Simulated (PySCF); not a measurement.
The same groups moved round the core (pyridine hydroxy+boryl). All species are isolated molecules in the gas phase. One relaxed conformer stands for each flexible species; it need not be the lowest. Strings in code marks are SMILES.

Level of theory: PBE-D3(BJ)/def2-TZVP // B3LYP-D3(BJ)/def2-SVP (PySCF). All candidates: neutral, multiplicity 1. Excitations are Tamm–Dancoff values on a coarser integration grid. The basis has no diffuse functions, so Rydberg states are missing or too high.

```yaml
LUMO: -2.91 eV
T1 excitation (TDA): 2.74 eV
S1 excitation (TDA): 3.10 eV
```

Task: Name which member has these values.
(A) `Bc1cnccc1O`
(B) `Bc1ncccc1O`
(C) `Bc1ccc(O)cn1`
(D) `Bc1cccnc1O`

Result: C, `Bc1ccc(O)cn1`. The others give `Bc1cnccc1O`: -3.04 eV, 2.92 eV, 3.01 eV; `Bc1ncccc1O`: -3.07 eV, 2.46 eV, 2.82 eV; `Bc1cccnc1O`: -3.08 eV, 2.90 eV, 3.48 eV
